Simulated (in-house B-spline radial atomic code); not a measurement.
Ionisation energies along the 44-electron series, configuration 1s2 2s2 2p6 3s2 3p6 3d10 4s2 4p6 4d3/2(4) 4d5/2(4), as differences of self-consistent energies. Dirac energy differences include first-order Breit, QED and recoil terms. NIST's values go from ground level to ground level; the uncertainty of those that are theory runs from under 0.1 % in few-electron ions to several per cent in heavy many-electron ones. Computed with a B-spline radial code for spherical atoms: Dirac-Hartree-Fock, jj configuration that fills j = l - 1/2 first, finite nuclei.

For ions that NIST doesn't list, the configuration is carried over from the isoelectronic series.

A number in brackets counts the electrons of a j subshell.

```
  ion     configuration after  ionisation energy (eV)  IE/(q+1)² (eV)  -ε less Coulomb ΔSCF (eV)  Breit and QED recoil part (eV)  tabulated value (eV)    tabulated kind  computed minus tabulated (eV)
Hs64+  [Kr] 4d3/2(4) 4d5/2(3)                  4518.6          1.0695                     1.4918                         -3.5406                  4516  tabulated theory                              3
Mt65+  [Kr] 4d3/2(4) 4d5/2(3)                  4645.8          1.0665                     1.4925                         -3.6953                  4640  tabulated theory                              6
Ds66+  [Kr] 4d3/2(4) 4d5/2(3)                  4774.7          1.0637                     1.4932                         -3.8544                  4770  tabulated theory                              5
Rg67+  [Kr] 4d3/2(4) 4d5/2(3)                  4905.5          1.0609                     1.4938                         -4.0178                     -                 -                              -
Cn68+  [Kr] 4d3/2(4) 4d5/2(3)                  5037.9          1.0582                     1.4943                         -4.1855                     -                 -                              -
Fl70+  [Kr] 4d3/2(4) 4d5/2(3)                  5308.1           1.053                     1.4952                         -4.5341                     -                 -                              -
Mc71+  [Kr] 4d3/2(4) 4d5/2(3)                  5445.8          1.0505                     1.4955                          -4.715                     -                 -                              -
Lv72+  [Kr] 4d3/2(4) 4d5/2(3)                  5585.3          1.0481                     1.4958                         -4.9003                     -                 -                              -
Ts73+  [Kr] 4d3/2(4) 4d5/2(3)                  5726.5          1.0457                      1.496                         -5.0901                     -                 -                              -
Og74+  [Kr] 4d3/2(4) 4d5/2(3)                  5869.5          1.0435                     1.4962                         -5.2845                     -                 -                              -
```

Timing: 20 timed runs behind this needed 0.35 to 1.5 s of wall time each (median 0.53 s), on one thread (processor not recorded).
